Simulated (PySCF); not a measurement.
A geometry optimisation on [OsCp(CO)2(H2O)]+, `[O+]#[C-]->[Os+2]1234(<-[OH2])(<-[C-]#[O+])<-[cH]5[cH]->1[cH]->2[cH-]->3[cH]->45`.

Method: PBE0-D3(BJ)/def2-SVP geometry optimisation, gas phase, def2 core potentials past Kr (PySCF 2.14.0). Start geometry: GFN2-xTB. A driver script takes a list of jobs; this job's settings line and coordinates (Å) are shown.

Input:
```
{"job": {"xc": "PBE0", "basis": "def2-SVP", "d3": "d3bj", "grid": 1, "maxiter": 30, "shake": 0.03, "kind": "geom"}, "charge": 1, "multiplicity": 1}
Os     0.195040     0.076650    -0.531220
C     -1.135720    -0.173350     1.360030
C     -0.600530     1.098220     1.423220
C      0.993910     0.944280     1.374210
C      1.150400    -0.502620     1.396580
C     -0.076900    -1.129680     1.347990
H     -2.141630    -0.389390     1.463510
H     -1.005820     2.059460     1.585040
H      1.615240     1.727840     1.654270
H      2.122520    -0.939800     1.592370
H     -0.242810    -2.218500     1.465540
C      1.650090    -0.142370    -1.639730
O      2.482940    -0.300820    -2.304480
C     -0.368670     1.644440    -1.607200
O     -0.613580     2.530930    -2.218890
O     -1.233010    -1.288440    -1.743120
H     -0.827880    -2.000150    -2.300550
H     -2.019930    -0.979760    -2.239840
```

Q: Estimate the output.

A: 
```
step   0  E = -586.20931451  max force = 0.151606
step   1  E = -586.25403753  max force = 0.033052
step   2  E = -586.25954800  max force = 0.015140
step   3  E = -586.26195667  max force = 0.015352
step   4  E = -586.26249847  max force = 0.008506
step   5  E = -586.26266465  max force = 0.001293
step   6  E = -586.26271704  max force = 0.002904
step   7  E = -586.26274461  max force = 0.002700
step   8  E = -586.26275246  max force = 0.000808
step   9  E = -586.26275539  max force = 0.000322
optimisation converged
```

Energies in Eh; «max force» is the largest Cartesian gradient component in Eh/bohr.

Q: Give the first gradient maximum in eV/Å.

A: With 1 Eh/bohr = 51.422 eV/Å, 7.796 eV/Å.

Q: How much energy does the optimisation release, in eV?

A: E(step 0) − E(last step) = 0.053441 Eh, which is 1.454 eV.

Summary of the converged run: final energy -586.26276 Eh after 9 steps.

Q: Where do the atoms end?

A: 0.127 Å rms from the input after alignment:
```
atom  x, y, z in Å
Os1    0.0737    0.0778   -0.4894
C2    -1.1721   -0.1524    1.3965
C3    -0.5453    1.1141    1.4143
C4     0.8796    0.9167    1.3686
C5     1.1123   -0.5028    1.4270
C6    -0.1375   -1.1612    1.4047
H7    -2.2461   -0.3364    1.4067
H8    -1.0517    2.0800    1.4206
H9     1.6378    1.6965    1.4245
H10    2.0905   -0.9846    1.4433
H11   -0.2948   -2.2394    1.4180
C12    1.6301   -0.2532   -1.5365
O13    2.6143   -0.4307   -2.0836
C14   -0.3023    1.6122   -1.5536
O15   -0.5051    2.5852   -2.1121
O16   -1.1802   -1.2405   -1.7328
H17   -0.7584   -1.9088   -2.2894
H18   -1.9010   -0.8556   -2.2491
```

The run took 4.7 min on one thread, AMD EPYC 7R13 (x86_64), no GPU, shared host with 48 logical CPUs at a one-minute load of 22, and the process peaked at 1.0 GiB of memory.
Labels such as C1 count atoms from 1, the log's own numbers from 0.
